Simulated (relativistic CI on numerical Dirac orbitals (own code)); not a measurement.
**Level scheme of Sg24+**

Method of calculation: Dirac-Coulomb-Breit CI, orbitals from a KLI potential per configuration, QED by a radiative potential, unscaled Slater integrals (own radial code, finite nucleus).

Configurations in the expansion (outside the closed core [Xe] 4f14): 5d10 5f2 6s2, 5d10 5f3 6s, 5d10 5f2 6s 6p, 5d10 5f 6s2 6p, 5d10 5f2 6s 6d, 5d10 5f 6s2 5g, 5d10 5f 6s 6p2, 5d9 5f3 6s2, 5d10 5f3 6d, 5d10 5f2 6s 6f, 5d10 6s2 6p2, 5d10 6s 6p3, 5d10 6s 6p2 6d, 5d10 6s2 6d2, 5d10 6s 6p 6d2, 5d10 6s 6d3. Double excitations out of closed p, d and f shells are left out; levels of such configurations are missing from the list, as are those of other unlisted configurations, and high levels can miss mixing partners.

The lowest level is 5d10 5f2 6s2 3H_4, with 82 % of that term; Hund's rules for 5d10 5f2 6s2 give 3H with J = 4, in agreement.

| No. | Configuration | Term | J | E (cm⁻¹) | % | Next component (%) | Landé g | Lifetime (s) |
| --- | --- | --- | --- | --- | --- | --- | --- | --- |
| 1 | 5d10 5f2 6s2 | 3H | 4 | 0.0 | 82 | 16 1G | 0.837 |  |
| 2 | 5d10 5f2 6s2 | 3F | 2 | 14568.5 | 75 | 22 1D | 0.759 | 2.95e+02 |
| 3 | 5d10 5f3 6s | 5I° | 4 | 21791.9 | 74 | 23 3H° | 0.656 | 1.76e-03 |
| 4 | 5d10 5f3 6s | 5I° | 5 | 32943.0 | 50 | 19 3H° | 0.937 | 7.37e-04 |
| 5 | 5d10 5f2 6s2 | 3H | 5 | 41090.1 | 100 |  | 1.031 | 6.52e-04 |
| 6 | 5d10 5f2 6s2 | 1G | 4 | 49097.6 | 45 | 40 3F | 1.067 | 5.40e-04 |
| 7 | 5d10 5f2 6s2 | 3F | 3 | 49821.8 | 100 |  | 1.081 | 1.07e-03 |
| 8 | 5d10 5f3 6s | 5F° | 1 | 49895.7 | 54 | 36 3D° | 0.315 |  |
| 9 | 5d10 5f3 6s | 5F° | 2 | 54652.3 | 33 | 27 3D° | 1.158 |  |
| 10 | 5d10 5f2 6s2 | 3P | 0 | 55059.3 | 81 | 19 1S |  | 5.90e-02 |
| 11 | 5d10 5f3 6s | 5I° | 6 | 62158.4 | 80 | 10 3I° | 1.070 | 6.76e-04 |
| 12 | 5d10 5f3 6s | 5G° | 2 | 64425.0 | 63 | 25 3F° | 0.527 | 2.60e-03 |
| 13 | 5d10 5f2 6s2 | 3H | 6 | 66378.5 | 62 | 38 1I | 1.101 | 4.35e-03 |
| 14 | 5d10 5f3 6s | 5I° | 5 | 67438.1 | 43 | 24 3I° | 0.954 | 2.93e-04 |
| 15 | 5d10 5f3 6s | 5G° | 3 | 70466.8 | 33 | 20 5F° | 1.066 | 5.28e-05 |
| 16 | 5d10 5f2 6s2 | 3P | 2 | 71593.8 | 46 | 34 1D | 1.164 | 6.57e-04 |
| 17 | 5d10 5f3 6s | 3G° | 4 | 78030.9 | 33 | 22 3H° | 0.974 | 9.28e-05 |
| 18 | 5d10 5f3 6s | 5S° | 2 | 80511.7 | 36 | 35 5F° | 1.414 | 8.90e-05 |
| 19 | 5d10 5f3 6s | 5I° | 7 | 81281.7 | 67 | 22 3K° | 1.130 | 2.69e-03 |
| 20 | 5d10 5f3 6s | 5F° | 3 | 81714.6 | 47 | 28 5G° | 1.077 | 4.55e-05 |
| 21 | 5d10 5f2 6s2 | 3P | 1 | 81979.5 | 100 |  | 1.499 | 1.55e-04 |
| 22 | 5d10 5f3 6s | 3I° | 5 | 83102.1 | 42 | 26 3G° | 1.064 | 5.83e-05 |
| 23 | 5d10 5f3 6s | 5F° | 4 | 91655.8 | 46 | 19 1G° | 1.153 | 4.40e-05 |
| 24 | 5d10 5f3 6s | 3K° | 6 | 91865.0 | 54 | 36 3I° | 0.941 | 1.30e-04 |
| 25 | 5d10 5f3 6s | 5F° | 1 | 92952.8 | 28 | 23 3P° | 1.045 | 1.13e-05 |
| 26 | 5d10 5f2 6s2 | 3F | 4 | 94025.9 | 59 | 39 1G | 1.139 | 2.96e-04 |
| 27 | 5d10 5f3 6s | 3F° | 2 | 94482.0 | 30 | 20 5S° | 1.096 | 8.72e-06 |
| 28 | 5d10 5f3 6s | 5I° | 8 | 95321.7 | 44 | 40 3K° | 1.160 | 1.42e-02 |
| 29 | 5d10 5f3 6s | 5G° | 4 | 96290.5 | 61 | 12 3G° | 1.108 | 8.64e-05 |
| 30 | 5d10 5f3 6s | 3G° | 3 | 97039.4 | 55 | 18 3F° | 0.959 | 2.95e-05 |

Energies count from the lowest computed level; ° marks odd parity; lifetimes are radiative, by E1, M1, E2, M2, E3 decay to levels of this space only; some are left blank where a channel outside the calculation adds to the decay or the decay crosses a small, uncertain gap.

The mean weight of the leading LS term, summed over parents, in these 30 levels is 57 %, and that of the leading jj configuration (from the same eigenvectors) 89 %, so jj coupling describes them better and the LS labels are nominal.

At this charge transitions that keep the count of f electrons are usually good to a few per cent. Terms inside the open d or f shell come out 10 to 20 % too wide with unscaled integrals. Levels that differ in their count of f electrons can be misplaced by several ten thousand cm⁻¹, since the correlation energy of f electrons is missing or only estimated; rates across such gaps can be off by orders of magnitude.

LS names give the leading component of a level, which can be under half, so a name can repeat, a term be missing and a line seem to break the LS rules.

Timing: the calculation behind this needed 2.3 s (wall time) on one thread of Arm Neoverse V2. The host was shared with other jobs.
